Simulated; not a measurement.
Input (B97M-V/def2-TZVPD):

Input:
```yaml
crystal:
  periodic: [false, false, false]
  atoms:
    - {symbol: F, position_ang: [0.05224524, -0.11262813, -1.41362780]}
    - {symbol: H, position_ang: [-0.00015039, -0.21968391, -0.48950320]}
    - {symbol: F, position_ang: [-0.05488870, 0.03424499, 1.29652187]}
    - {symbol: H, position_ang: [0.02394154, 0.92513222, 1.54345662]}
basis:
  gaussian:
    orbitals: def2-TZVPD
hamiltonian:
  xc: {name: B97M-V}
output: {forces: true}
```

Output:

```
Functional definition: B97M-V
integrals: 0.02 GiB planned
496 factors; their error is unknown
mean field: 0.22 GiB planned
mean field evaluation 1: about -5464.3018 eV, gradient 4.5e1 eV
mean field evaluation 2: about -5459.5072 eV, gradient 7.4e1 eV
mean field evaluation 4: about -5467.0530 eV, gradient 1.6e0 eV
mean field evaluation 8: about -5467.0522 eV, gradient 2.7e-2 eV
mean field -5467.05216879 eV, -200.9104615019 hartree, gradient 6.4e-6 eV, S^2 0.000000; 0 other end points of the search recorded, 0 dependent functions left out
the calculation of the forces begins
reference -5467.05224134 eV, -200.9104641682 hartree; 10, 10 occupied and 88, 88 virtual orbitals, 496 factors
Total energy: -5467.05224134 eV, -200.9104641682 hartree
Atom 0 at     0.052245    -0.112628    -1.413628 Å, force    -0.017667    -0.053276     0.273068 eV/Å
Atom 1 at    -0.000150    -0.219684    -0.489503 Å, force     0.020437     0.073439    -0.289389 eV/Å
Atom 2 at    -0.054889     0.034245     1.296522 Å, force     0.021091     0.261009     0.116881 eV/Å
Atom 3 at     0.023942     0.925132     1.543457 Å, force    -0.023861    -0.281172    -0.100559 eV/Å
Dipole moment:     0.007623     0.332987     0.577644 e Å
```
